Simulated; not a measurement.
Reactions of C4H14OSi2, SMILES `C[SiH](C)O[SiH](C)C`.

Isolated molecules relaxed with PBE0-D4/def2-TZVP; ΔE leaves out vibrations. CBS: MP2 limit from def2 TZ/QZ plus the TZ coupled-cluster correction, frozen cores. This one scheme is used for every species, atoms too. For atomizations the MP2-based limit and the directly extrapolated one differ by several kJ/mol either way, and by 10 to 25 for some Ge, Se and Sn compounds, so smaller differences from it don't rank the levels. DFT in def2-TZVPP. B3LYP here is the variant with VWN-RPA as its local correlation; programs differ in this. Open shells (•) are unrestricted, without spin–orbit coupling. Spin–orbit coupling would lower the free atoms: a little for C, O, Si. For Br, Se outer-core shells are correlated without core-valence functions, so the limit isn't a true one: a few kJ/mol of doubt a bond, and 10 to 20 or more in all where bonds break to atoms. Scalar relativity is left out up to krypton. One conformer a species, not always the lowest. Close contacts that the SMILES don't draw, and that count in the energies: H···Al 1.93 Å in `C[SiH](C)[S][AlH2]`.

```
                                                                   reaction  B3LYP-D4 (kJ/mol)  CCSD(T)/CBS(def2) (kJ/mol)
        `C[SiH](C)O[SiH](C)C` + `CN(C)C` → `CN(C)[SiH](C)C` + `CO[SiH](C)C`                105                         110
                            `C[SiH](C)O[SiH](C)C` + `BOB` → 2 `BO[SiH](C)C`                 -9                          -8
                          `C[SiH](C)O[SiH](C)C` → 4 C• + 14 H• + O• + 2 Si•               8041                        8051
                   `C[SiH](C)O[SiH](C)C` + dimethyl ether → 2 `CO[SiH](C)C`                 36                          36
    `C[SiH](C)O[SiH](C)C` + `[SiH3]OP` → `C[SiH](C)OP` + `C[SiH](C)O[SiH3]`                 -2                          -3
                `C[SiH](C)O[SiH](C)C` + `PP` → `C[SiH](C)P` + `C[SiH](C)OP`                109                         109
              `C[SiH](C)O[SiH](C)C` + `CBr` → `C[SiH](C)Br` + `CO[SiH](C)C`                 53                          51
        `C[SiH](C)O[SiH](C)C` + `BN(C)C` → `CN(C)[SiH](C)C` + `BO[SiH](C)C`                 91                          93
        `C[SiH](C)O[SiH](C)C` + `B[SeH]` → `C[SiH](C)[SeH]` + `BO[SiH](C)C`                  2                           4
`C[SiH](C)O[SiH](C)C` + `C[S][AlH2]` → `C[SiH](C)[S][AlH2]` + `CO[SiH](C)C`                 84                          79
```

Largest T1 diagnostic: 0.014, for `PP`.

Wall times of runs on species here (5 to 21 atoms): PBE0-D4/def2-TZVPP single point (19 runs), 1.1 to 15 s each on 2 to 4 threads, plus one NVIDIA H100 GPU for 3 of the runs; B3LYP-D4/def2-TZVPP single point (19 runs), 1.3 to 21 s each on 2 to 4 threads, plus one NVIDIA H100 GPU for 3 of the runs; PBE0-D4/def2-TZVP relaxation (19 runs), 6 to 78 s each on 2 to 4 threads, plus one NVIDIA H100 GPU for 3 of the runs; CCSD(T)/def2-TZVPP single point (19 runs), 3.2 s to 15 min each on 2 to 4 threads, plus one NVIDIA H100 GPU for 4 of the runs; PBE0-D4/def2-TZVP vibrational analysis (14 runs), 17 s to 5 min each on 2 to 4 threads. They ran on various AMD EPYC, Arm Neoverse and Intel Xeon processors (where recorded). Some hosts and some GPUs were shared, so the times are rough. The program was a development build.
